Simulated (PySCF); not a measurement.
Input for PySCF:
```python
from pyscf import gto, scf, dft

mol = gto.Mole()
mol.atom = '''
    P    -0.00000000   -0.00000000   -1.02596741
    P     0.00000000    0.00000000    0.87502951
    H     0.00000000    0.00000000    2.26406841
'''
mol.basis = 'sto-3g'
mol.charge = 1
mol.verbose = 4
mol.build()

mf = dft.RKS(mol)
mf.xc = 'b97m_v'
mf = mf.density_fit(auxbasis='def2-universal-jkfit')
mf.kernel()
```

Task: What HOMO energy does DF-B97M-V/STO-3G run with PySCF give?

Result: -12.16 eV

Task: Predict the number of basis functions from DF-B97M-V/STO-3G.

Result: 19

Task: What total energy does DF-B97M-V/STO-3G give?

Result: -675.213782 Ha

Task: Estimate the nuclear repulsion energy that DF-B97M-V/STO-3G returns for this input.

Result: 70.7600 Eh

Task: What is the computed Mulliken (on the basis functions themselves) charges in atom order (DF-B97M-V/STO-3G)?

Result: P1 0.53, P2 0.34, H3 0.13
